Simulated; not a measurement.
Reaction (substitution at a C–O bond): `FCCCOCF` + `FBS` → `FBSCF` + `OCCCF`

Gas-phase electronic energies from the program, PBE0-D4/def2-TZVP geometries. CCSD(T)/CBS adds triple-zeta CCSD(T) − MP2 to the extrapolated MP2 energy (def2 sets, frozen cores). This one scheme is used for every species. DFT in def2-TZVPP. B3LYP here is the variant with VWN-RPA as its local correlation; programs differ in this. Each species was taken in one conformer, which may not be the lowest.

| level | ΔE (eV) |
| --- | --- |
| r2SCAN-D4 | 0.18 |
| PBE0-D4 | 0.15 |
| r2SCAN | 0.17 |
| B3LYP | 0.17 |
| HF/def2-TZVPP | 0.25 |
| CCSD/def2-TZVPP | 0.22 |
| HF/def2-QZVPP | 0.24 |
| HF/CBS(def2) | 0.24 |

**Question.** What does CCSD(T)/CBS give? (Best estimate.)

**Answer.** The program gave: +0.15 eV. The listed levels differ from it by 0.03, 0.00, 0.02, 0.02, 0.10, 0.07, 0.09, 0.09 eV.

Largest T1 diagnostic among the species: 0.014.

In def2-TZVPP, CCSD(T) changes the Hartree–Fock value by −0.03 eV (the triples alone add −0.00 eV) and MP2 changes it by −0.08 eV.

CCSD(T)/CBS has its own doubt, a few kJ/mol and more with outer-core shells, so smaller differences from it don't rank the levels.

Wall times of runs on species here (5 to 15 atoms): PBE0-D4/def2-TZVPP single point (4 runs), 0.65 to 3.8 s each on 2 to 4 threads, plus one NVIDIA H100 GPU for one of the runs; CCSD(T)/def2-QZVPP single point, 3.1 min on 2 threads. They ran on AMD EPYC 7R13 or Arm Neoverse V1 (where recorded). Some hosts and some GPUs were shared with other jobs. The program was a development build.
